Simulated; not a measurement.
Dispersion coefficients C6 (hartree bohr^6) between ground-configuration atoms and ions, from the Casimir-Polder integral (3/pi) of alpha_A(iw) alpha_B(iw). Method: non-relativistic Kohn-Sham, PBE, spin-polarised, spherical densities, point nucleus; open shells are filled with parallel spins first (spin-orbit coupling, left out, can overturn this in heavy ions); computed with a radial shooting solver on a logarithmic mesh with Libxc functionals. Response by self-consistent Sternheimer equations with the Hartree and adiabatic LDA kernel. For heavy and open-shell atoms this level of theory can miss by tens of per cent.

\begin{tabular}{lrrrrrrrr}
C6 & Rb & I & Fe+ & Br2+ & Tc2+ & Sn & In & Pd \\ \hline
Rb & 5075 &  &  &  &  &  &  &  \\
I & 974.6 & 377.1 &  &  &  &  &  &  \\
Fe+ & 640.8 & 213.9 & 125.6 &  &  &  &  &  \\
Br2+ & 263.4 & 119.9 & 65.51 & 40.68 &  &  &  &  \\
Tc2+ & 275.2 & 126.2 & 69.00 & 43.44 & 46.79 &  &  &  \\
Sn & 1532 & 493.7 & 292.3 & 148.5 & 155.6 & 683.0 &  &  \\
In & 1821 & 531.3 & 321.1 & 156.6 & 164.1 & 753.6 & 843.1 &  \\
Pd & 776.9 & 280.4 & 161.2 & 89.08 & 94.44 & 371.8 & 404.1 & 210.8 \\
\end{tabular}

Static polarisabilities (bohr^3): Rb ([Kr] 5s1) 339.1, I ([Kr] 4d10 5s2 5p5) 34.54, Fe+ ([Ar] 3d6 4s1) 25.24, Br2+ ([Ar] 3d10 4s2 4p3) 8.388, Tc2+ ([Kr] 4d5) 8.767, Sn ([Kr] 4d10 5s2 5p2) 61.76, In ([Kr] 4d10 5s2 5p1) 80.47, Pd ([Kr] 4d10) 29.69. The combination rule 2 Ca Cb / ((alpha_b/alpha_a) Ca + (alpha_a/alpha_b) Cb) gives 279.2 for I-Pd, against 280.4 from the integral.

Cost: 8 timed runs behind this took 1.3 to 2.6 s of wall time each (median 2.1 s), on one thread (processor not recorded).
